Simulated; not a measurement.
Reactions of `C[CH2][InH2]`.

Isolated molecules relaxed with PBE0-D4/def2-TZVP; ΔE leaves out vibrations. CCSD(T)/CBS is the MP2 limit (def2-TZVPP, def2-QZVPP) plus CCSD(T) − MP2 in def2-TZVPP, frozen cores. This one scheme is used for every species. Functionals use def2-TZVPP. def2 core potentials past Kr. For Br, Ga, In, Sb outer-core shells are correlated without core-valence functions, which leaves a few kJ/mol of doubt a bond. Scalar relativity is left out up to krypton. Each species was taken in one conformer, which may not be the lowest. Close contacts that the SMILES don't draw, and that count in the energies: In···N 2.39 Å in `N[SiH2][NH][InH2]`.

| reaction | ωB97X-V (kJ/mol) | PBE-D4 (kJ/mol) | CCSD/CBS(def2) (kJ/mol) |
| --- | --- | --- | --- |
| `C[CH2][InH2]` + H₂O → `[OH][InH2]` + `CC` | -78 | -75 | -73 |
| `C[CH2][InH2]` + `[CH3][Sb]([NH2])[SiH3]` → `[NH2][Sb]([SiH3])[InH2]` + `CCC` | -95 | -103 | -103 |
| `C[CH2][InH2]` + NH₃ → `N[CH2][InH2]` + CH₄ | 32 | 31 | 37 |
| `C[CH2][InH2]` + `N[SiH2]N` → `N[SiH2][NH][InH2]` + `CC` | -88 | -82 | -93 |
| `C[CH2][InH2]` + `N=C=O` → `O=C=[N][InH2]` + `CC` | -117 | -104 | -119 |
| `C[CH2][InH2]` + `[OH][InH][Br]` → `C[O][InH][Br]` + `[CH3][InH2]` | 34 | 35 | 40 |
| `C[CH2][InH2]` + `C=CC(C)C` → `C[CH2][InH][CH](C)C` + `C=C` | 20 | 14 | 9 |
| `C[CH2][InH2]` + `CNC` → `C[N](C)[InH2]` + `CC` | -53 | -57 | -56 |
| `C[CH2][InH2]` + `OBF` → `O[B](F)[InH2]` + `CC` | -14 | -18 | -8 |
| `C[CH2][InH2]` + `[OH][Ga]([F])[Cl]` → `CC[O][Ga]([F])[Cl]` + `[InH3]` | 43 | 50 | 57 |

**Question.** Give the CCSD(T)/CBS values in the same order. (Best estimate.)

**Answer.** The program gave: -73, -104, 37, -96, -116, 40, 7, -60, -7, 58 kJ/mol.

Largest T1 diagnostic: 0.018, for `N=C=O`.

Wall-clock times of runs on species here (3 to 19 atoms): PBE-D4/def2-TZVPP single point (27 runs), 0.25 to 11 s each on 2 to 4 threads, plus one NVIDIA H100 GPU for 3 of the runs; PBE0-D4/def2-TZVP vibrational analysis (24 runs), 0.8 s to 4.5 min each on 2 to 4 threads, plus one NVIDIA H100 GPU for 2 of the runs. They ran on various AMD EPYC, Arm Neoverse and Intel Xeon processors (where recorded). Some hosts and some GPUs were shared, so the times are rough. The program was a development build.
